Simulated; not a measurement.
The gradient vanishes at this geometry of BH6Si2 (charge +1) (point group Cs).

```xyz
9

Si     0.3870    -0.0654     0.6464
Si    -1.8225     0.1506    -0.2224
B      2.1308    -0.1404    -0.3280
H      0.5142    -0.1627     2.1152
H     -2.3026     1.3785     0.4328
H     -1.6908     0.2424    -1.6816
H     -2.4699    -1.0798     0.2621
H      2.5479    -1.1970    -0.6728
H      2.7059     0.8738    -0.5516
```
Charge +1, spin multiplicity 1.

### Question
Minimum or saddle, according to frozen-core MP2/def2-TZVP, restricted?

### Answer
Minimum. Harmonic wavenumbers (cm⁻¹): 41, 119, 231, 365, 371, 441, 490, 614, 663, 721, 853, 922, 940, 952, 1141, 2309, 2311, 2339, 2362, 2663, 2780. Another start of this set ends 1.97 kcal/mol lower at this level (bonds 1 B–H, 2 B–Si, 6 H–Si, 1 Si–Si; C2v).
